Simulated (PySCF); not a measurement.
Several species in one continuum solvent.

Level: PBE0/pcSseg-1 in PySCF, non-relativistic, each on one gas-phase PBE0-D3(BJ)/def2-SVP geometry that isn't relaxed in the solvent. The solvent is an IEF-PCM continuum (van der Waals radii × 1.2). Specific hydrogen bonds and non-electrostatic terms are outside this model.

Problem. Order them by E(solvent) − E(gas) in acetonitrile (ε = 35.69), most negative first (kJ/mol).
A. `[O:1]=[S:2]1[CH2:3][CH2:4][CH2:5][CH2:6][CH2:7][CH2:8]1` with O1–S2–C3–C4 -166°, S2–C3–C4–C5 -41°, C3–C4–C5–C6 -46°, C4–C5–C6–C7 91°
B. `[CH3:1][C:2]#[N+:3][AlH2-:4][c:5]1[cH:6][cH:7][cH:8][s:9]1` with N3–Al4–C5–C6 101°
C. `[CH3:1][S:2][c:3]1[p:4][c:5]([F:6])[p:7][cH:8][c:9]1[CH3:10]` with C1–S2–C3–P4 0°
D. `[CH3:1][CH2:2][O:3][CH2:4][CH2:5][O:6][C:7]([CH3:8])=[O:9]` with C1–C2–O3–C4 83°, C2–O3–C4–C5 92°, O3–C4–C5–O6 -175°, C4–C5–O6–C7 -84°, C5–O6–C7–C8 179° (2-ethoxyethyl acetate)

Solution. B (-56.4), A (-37.8), D (-29.5), C (-17.7).

```tsv
SMILES	charge	ΔE (kJ/mol)	polarisation term (kJ/mol)	HOMO shift (eV)	dipole gas (D)	dipole solvent (D)	atoms
CC#[N+][AlH2-][c]1cccs1	0	-56.4	-65.8	-0.46	8.32	9.95	17
O=S1CCCCCC1	0	-37.8	-45.6	-0.28	4.71	6.13	20
CCOCCOC(C)=O	0	-29.5	-33.8	+0.01	3.02	4.00	21
CSc1pc(F)pcc1C	0	-17.7	-20.8	+0.04	3.21	4.39	17
```

The polarisation term is half the interaction of the solute with the induced surface charges.

Run times: 8 timed runs behind this (PBE0/pcSseg-1 NMR shielding; inputs of 17 to 21 atoms) needed 26 s to 2 min of wall time each (median 36 s), on one thread of AMD EPYC 9R45 or Arm Neoverse V1 (where recorded). Some hosts were shared, so the times are rough.
